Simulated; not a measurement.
The uranium ion U52+, 40 electrons, occupied as [Kr] 4d4 (the NIST ground configuration). All-electron calculation, scalar-relativistic Kohn-Sham, r2SCAN, spin-polarised, spherical densities, finite nucleus; open shells are filled with parallel spins first (spin-orbit coupling, left out, can overturn this in heavy ions); meta-GGA in the generalised Kohn-Sham scheme; Fermi nuclear charge, rms radius 5.8571 fm. Program: a radial shooting solver on a logarithmic mesh with Libxc functionals.

Radial electron density D(r) = 4 pi r^2 rho(r):

r (bohr)  D(r) (e/bohr)  spin D(r)
0.001115          25.36  -0.000329
0.001417          34.25  -0.000439
0.001802          45.53  -0.000575
0.00229           59.32  -0.000734
0.002888          74.81  -0.000901
0.003672          92.20   -0.00107
0.004668          109.3   -0.00118
0.005934          123.5   -0.00115
0.007543          131.8  -0.000704
0.009513          132.3   0.000910
0.01209           126.0    0.00648
0.01537           118.4     0.0246
0.01954           119.1     0.0802
0.02465           134.4      0.231
0.03133           161.1      0.626
0.03983           179.2       1.51
0.05063           170.3       3.15
0.06437           144.6       5.41
0.08118           138.1       7.06
0.1032            158.6       6.08
0.1312            157.1       2.02
0.1668            106.9      0.109
0.2103            65.18       6.24
0.2674            61.48       15.8
0.3399            50.33       15.5
0.4321            20.45       6.96
0.5493            3.453       1.33
0.6927           0.2309      0.104
0.8806         0.004118    0.00221

D(r) has 4 maxima, at r = 0.00857, 0.0418, 0.116, 0.274 bohr, and minima at 0.0172, 0.0755, 0.239 bohr, inside which lie 1.83, 10.83, 29.49 electrons.

Time and hardware: the calculation behind this needed 4.8 s of wall time on one thread (processor not recorded).
